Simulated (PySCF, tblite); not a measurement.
Isomers of C6H6N (doublet state), one GFN2-xTB conformer each. Single-point energies are computed at B3LYP/pcH-1 (PySCF, gas phase, no added dispersion term), electronic only. GFN2-xTB treats the open shell by occupation alone, and not every SCF solution was tested for stability.

Task: Rank them by B3LYP/pcH-1 energy, lowest first (kcal/mol).
A. `[CH:1]#[C:2][CH:3][C@H:4]([NH2:5])[C:6]#[CH:7]` (doublet state) with C2–C3–C4–N5 -103°, C3–C4–N5–H -63° and 57°
B. `[CH2:1]=[C:2]=[C:3]([C:4]#[N:5])[CH:6][CH3:7]` (doublet state) with C2–C3–C6–C7 0°

Result: B (0.0), A (46.9).

As drawn, the higher has an N–H bond, which the lower lacks. GFN2-xTB itself gives, in the same order: 0.0, 36.9. Both levels put the same isomer lowest.

Task: What happens when harmonic zero-point energies from GFN2-xTB frequencies are added?

Result: 
```json
{"SMILES": "C=C=C(C#N)[CH]C", "ZPE (kcal/mol)": "59.6", "electronic (kcal/mol)": "0.0", "with ZPE (kcal/mol)": "0.0"}
{"SMILES": "C#C[CH][C@H](N)C#C", "ZPE (kcal/mol)": "59.1", "electronic (kcal/mol)": "46.9", "with ZPE (kcal/mol)": "46.4"}
```

The zero-point energies span 0.5 kcal/mol. The order is unchanged.

Wall times with 13 atoms in the input: PySCF (2 runs), 68 to 70 s each. They ran on one thread of Arm Neoverse N1 or Intel Xeon at 2.7 GHz. The hosts were shared, so the times are rough.
